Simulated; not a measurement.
## C3H10AlBO: where a starting geometry ends

The starting geometry of this gas-phase singlet was optimised with GFN2-xTB.

```xyz
16

C    -0.4102    1.1869    0.3538
C     1.6975    0.9071    1.6069
C     0.7382   -0.9822   -2.2783
Al    0.6058    0.7921   -1.3948
B    -1.3701    0.2332    0.9976
O     1.0586    0.8691    0.3540
H    -1.0400   -0.8494    1.3088
H    -2.4817    0.5749    1.1436
H    -0.5305    2.2667    0.4761
H     2.7473    0.6532    1.4593
H     1.2353    0.1857    2.2856
H     1.6240    1.9079    2.0431
H     1.0529    2.1213   -2.0401
H    -0.0655   -1.6563   -1.9598
H     0.6630   -0.8882   -3.3651
H     1.6768   -1.5107   -2.0779
```

Task: Where would you expect an optimisation with PBE0-D3(BJ)/def2-SVP to take it?

Result: It keeps its bonds.

The energy falls by 0.37 eV over 28 steps:

```csv
step,E − E(last) (eV)
1,0.367
4,0.108
7,0.072
10,0.064
13,0.037
16,0.012
19,0.003
22,0.001
25,0.000
28,0.000
```

Final geometry (Å):

```xyz
16

C    -0.3705    1.0054    0.7163
C     1.8826    1.0836    1.6780
C     0.5840   -0.9783   -2.1366
Al    0.5889    0.6648   -1.0904
B    -1.5072    0.1240    0.4127
O     0.9826    0.4531    0.7903
H    -1.3689   -1.0723    0.2941
H    -2.5769    0.6510    0.2064
H    -0.3654    2.0804    0.9338
H     2.8571    0.5913    1.5658
H     1.5184    0.9610    2.7088
H     1.9817    2.1570    1.4438
H     1.2677    2.0285   -1.5455
H     0.5350   -1.8673   -1.4891
H    -0.2912   -1.0156   -2.8065
H     1.4834   -1.0553   -2.7690
```

No frequencies were run, so the end isn't proven a minimum. Run with an electronic-structure code, 110 s on 2 threads of Intel(R) Xeon(R) 6975P-C (Granite Rapids) (shared host).
